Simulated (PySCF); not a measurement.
Telling isomers of C7H7F3N2 apart by NMR

Theoretical values (PySCF 2.14): structure optimised with GFN2-xTB, PBE0/pcSseg-1 with gauge-including orbitals. Fast rotation and ring inversion assumed for equivalent nuclei, one computed conformer, non-relativistic, no solvent model.

References, each an isolated molecule treated in the same way: ¹H (σref 31.72), ¹³C (σref 186.93) against TMS. Splittings of carbon signals by F and P are missing where no couplings were computed. Where no couplings were computed, multiplicities follow the n + 1 count of equivalent neighbours, and m marks all less simple cases (inequivalent or close neighbours, rings, F or P nearby). Shifts are as computed. Against solution values, carbons near 30 ppm lie about +3 ppm off and those near 130 ppm about +5 ppm. Of 1211 compounds with measured shifts, 218 miss one by over three times the rms of a fit or turn the order of signals round; such compounds aren't used in these exercises.

(1) Tabulate the signals of `CCc1nnccc1C(F)(F)F`, `C=CCn1nccc1C(F)(F)F`, `C=CC(C=C)=N/N=C/C(F)(F)F` and their relative energies.

(2) What is the quickest way to tell CCc1nnccc1C(F)(F)F from C=CC(C=C)=N/N=C/C(F)(F)F?

(3) What is the quickest way to tell CCc1nnccc1C(F)(F)F from C=CCn1nccc1C(F)(F)F?

(4) What is the quickest way to tell C=CCn1nccc1C(F)(F)F from C=CC(C=C)=N/N=C/C(F)(F)F?

Results:

(1) 
```json
{"SMILES": "CCc1nnccc1C(F)(F)F", "carbon types": "3×C 2×CH 1×CH2 1×CH3", "δC": "168.0, 153.6, 133.6, 130.8, 126.0, 32.8, 19.4", "δH": "9.73 (d, 1H), 7.61 (m, 1H), 3.52 (q, 2H), 1.49 (t, 3H)", "E rel. (kcal/mol)": "0.0"}
{"SMILES": "C=CCn1nccc1C(F)(F)F", "carbon types": "2×C 3×CH 2×CH2", "δC": "142.2, 140.4, 136.8, 130.5, 128.5, 116.9, 59.1", "δH": "7.56 (m, 1H), 6.91 (m, 1H), 6.10 (m, 1H), 5.90 (m, 1H), 5.67 (m, 1H), 5.10 (d, 2H)", "E rel. (kcal/mol)": "6.2"}
{"SMILES": "C=CC(C=C)=N/N=C/C(F)(F)F", "carbon types": "2×C 3×CH 2×CH2", "δC": "135.6, 132.7, 130.7, 130.2, 127.5, 125.5, 113.7", "δH": "6.68 (m, 1H), 6.57 (m, 1H), 6.43 (m, 1H), 6.23 (m, 1H), 6.03 (m, 1H), 6.01 (m, 1H), 5.91 (m, 1H)", "E rel. (kcal/mol)": "52.4"}
```

Energies are electronic energies at PBE0/pcSseg-1 on these geometries, without zero-point or thermal terms, each for the one conformer computed, which needn't be the lowest.

(2) Both give the same number of carbon signals, but DEPT or the intensities differ. The first has an sp3 CH2 on an aromatic ring at 32.8 ppm, the second a terminal =CH2 carbon at 130.7 ppm. Their most deshielded carbons lie at 168.0 and 135.6 ppm. In the proton spectra the most deshielded non-exchanging signals are 9.73 (d, 1H) and 6.68 (m, 1H).

(3) Both give the same number of carbon signals, but DEPT or the intensities differ. The first has a methyl carbon (CH3) at 19.4 ppm, the second a terminal =CH2 carbon at 128.5 ppm. Their most deshielded carbons lie at 168.0 and 142.2 ppm. In the proton spectra the most deshielded non-exchanging signals are 9.73 (d, 1H) and 7.56 (m, 1H).

(4) Both give the same number of carbon signals, with the same numbers of each carbon type, so the positions decide. The first has an allylic sp3 CH2 bonded to N at 59.1 ppm, the second an alkene CH at 132.7 ppm. Their most deshielded carbons lie at 142.2 and 135.6 ppm. In the proton spectra the most deshielded non-exchanging signals are 7.56 (m, 1H) and 6.68 (m, 1H).

Timing: 3 timed runs behind this (PBE0/pcSseg-1 NMR shielding; inputs of 19 atoms) took 54 s to 2.7 min of wall time each, on one thread of Arm Neoverse V2 (where recorded). Some hosts were shared, so the times are rough.
